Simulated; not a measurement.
Values are calculated unless marked as measured or tabulated.
All-electron atom: Ac30+ in [Xe] 4f3 6s2 (not the ground configuration). Level of theory: scalar-relativistic Kohn-Sham, BLYP, spin-polarised, spherical densities, point nucleus; open shells are filled with parallel spins first (spin-orbit coupling, left out, can overturn this in heavy ions) (a radial shooting solver on a logarithmic mesh with Libxc functionals).

Unscreened Slater integrals over Kohn-Sham orbitals (hartree). They are taken over the spin-up orbitals. Empty in this configuration: 5d.

integral,value
"F0(6s,6s)",0.89922
"F0(6s,5p)",1.0421
"G1(6s,5p)",0.10944
"F0(6s,5s)",1.0586
"G0(6s,5s)",0.076060
"F0(6s,4f)",1.1728
"G3(6s,4f)",0.059823
"F0(6s,5d)",1.0280
"G2(6s,5d)",0.14570
"F0(5p,5p)",1.3880
"F2(5p,5p)",0.74279
"F0(5p,5s)",1.4324
"G1(5p,5s)",0.96128
"F0(5p,4f)",1.6954
"F2(5p,4f)",0.56349
"G2(5p,4f)",0.15987
"G4(5p,4f)",0.15443
"F0(5p,5d)",1.3487
"F2(5p,5d)",0.71157
"G1(5p,5d)",0.90232
"G3(5p,5d)",0.57698
"F0(5s,5s)",1.4840
"F0(5s,4f)",1.7867
"G3(5s,4f)",0.18774
"F0(5s,5d)",1.3880
"G2(5s,5d)",0.68252
"F0(4f,4f)",2.7642
"F2(4f,4f)",1.4698
"F4(4f,4f)",0.96064
"F6(4f,4f)",0.70335
"F0(4f,5d)",1.6293
"F2(4f,5d)",0.51456
"F4(4f,5d)",0.26505
"G1(4f,5d)",0.14199
"G3(4f,5d)",0.15667
"G5(4f,5d)",0.13468
"F0(5d,5d)",1.3141
"F2(5d,5d)",0.69119
"F4(5d,5d)",0.48010

Derived for the open shells (J is the average intra-shell exchange parameter used in DFT+U). 4f: F4/F2 = 0.654, F6/F2 = 0.479, J = (286 F2 + 195 F4 + 250 F6)/6435 = 0.1218 hartree.

Timing: the run behind this needed 0.39 s of wall time on one thread (processor not recorded).
